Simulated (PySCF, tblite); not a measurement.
Isomers of C6H10FNSi, one GFN2-xTB conformer each. Single-point energies are computed at PBE0/pcSseg-1 (PySCF, gas phase, no added dispersion term), electronic only.

```tsv
SMILES	GFN2-xTB relative energy (kJ/mol)
C#C[C@@H]1CC[C@H]1N[SiH2]F	0.0
C=N[C@@H](C)[Si@H](F)C#CC	135.3
C[C@H]([SiH3])/C(C#N)=C/CF	206.5
```

Conformers: `[CH:1]#[C:2][C@@H:3]1[CH2:4][CH2:5][C@H:6]1[NH:7][SiH2:8][F:9]` with C5–C6–N7–Si8 -162°, C6–N7–Si8–F9 -179°, C2–C3–C4–C5 -132°, C3–C4–C5–C6 13°, C4–C5–C6–N7 -135°, C2–C3–C6–C5 133°; `[CH2:1]=[N:2][C@@H:3]([CH3:4])[Si@H:5]([F:6])[C:7]#[C:8][CH3:9]` with C1–N2–C3–C4 137°, N2–C3–Si5–F6 -174°; `[CH3:1][C@H:2]([SiH3:3])/[C:4]([C:5]#[N:6])=[CH:7]/[CH2:8][F:9]` with C1–C2–C4–C5 49°, C4–C7–C8–F9 150°.

Problem. What does PBE0/pcSseg-1 give for the same structures?

Solution. 
```json
{"SMILES": "C=N[C@@H](C)[Si@H](F)C#CC", "PBE0/pcSseg-1 E (Eh)": "-678.11345", "PBE0/pcSseg-1 (kJ/mol)": "0.0", "GFN2-xTB (kJ/mol)": "135.3", "point group": "C1"}
{"SMILES": "C#C[C@@H]1CC[C@H]1N[SiH2]F", "PBE0/pcSseg-1 E (Eh)": "-678.10468", "PBE0/pcSseg-1 (kJ/mol)": "23.0", "GFN2-xTB (kJ/mol)": "0.0", "point group": "C1"}
{"SMILES": "C[C@H]([SiH3])/C(C#N)=C/CF", "PBE0/pcSseg-1 E (Eh)": "-678.07421", "PBE0/pcSseg-1 (kJ/mol)": "103.0", "GFN2-xTB (kJ/mol)": "206.5", "point group": "C1"}
```

GFN2-xTB puts C#C[C@@H]1CC[C@H]1N[SiH2]F lowest instead; measured from each level's own lowest isomer, the values differ by up to 135.3 kJ/mol (C=N[C@@H](C)[Si@H](F)C#CC: 135.3 against 0.0). As drawn, the lowest has a C≡C bond, a C=N bond and an Si–F bond, which the highest lacks; the highest has a C≡N group and a C=C bond outside aromatic rings, which the lowest lacks.

Problem. Which frontier levels, dipoles and rotational constants go with these structures?

Solution. 
```
                    SMILES  HOMO (eV, PBE0/pcSseg-1)  LUMO (eV)  dipole (D)       A, B, C (MHz)
 C=N[C@@H](C)[Si@H](F)C#CC                     -7.28      -0.55        3.28  1741, 878.9, 619.5
C#C[C@@H]1CC[C@H]1N[SiH2]F                     -6.89       0.36        1.93  2194, 772.4, 608.8
C[C@H]([SiH3])/C(C#N)=C/CF                     -7.70      -1.64        3.22  1893, 756.1, 666.8
```

Problem. What happens when harmonic zero-point energies from GFN2-xTB frequencies are added?

Solution. 
| SMILES | ZPE (kJ/mol) | electronic (kJ/mol) | with ZPE (kJ/mol) |
| --- | --- | --- | --- |
| C=N[C@@H](C)[Si@H](F)C#CC | 373.0 | 0.0 | 0.0 |
| C#C[C@@H]1CC[C@H]1N[SiH2]F | 377.3 | 23.0 | 27.3 |
| C[C@H]([SiH3])/C(C#N)=C/CF | 365.2 | 103.0 | 95.3 |

The zero-point energies span 12.1 kJ/mol. The order is unchanged.

Problem. As an exercise, what shares would exp(−E/RT) give at 2000 K from these electronic energies alone (no entropy, no degeneracies)?

Solution. RT = 16.629 kJ/mol: C=N[C@@H](C)[Si@H](F)C#CC 79.9 %, C#C[C@@H]1CC[C@H]1N[SiH2]F 20.0 %, C[C@H]([SiH3])/C(C#N)=C/CF 0.2 %.

Wall-clock times with 19 atoms in the input: PBE0/pcSseg-1 NMR shielding in PySCF (3 runs), 19 to 76 s each. They ran on one thread of AMD EPYC 9R45 or Arm Neoverse N1. The times give a sense of scale. The hosts were shared with other jobs, which can slow a run.
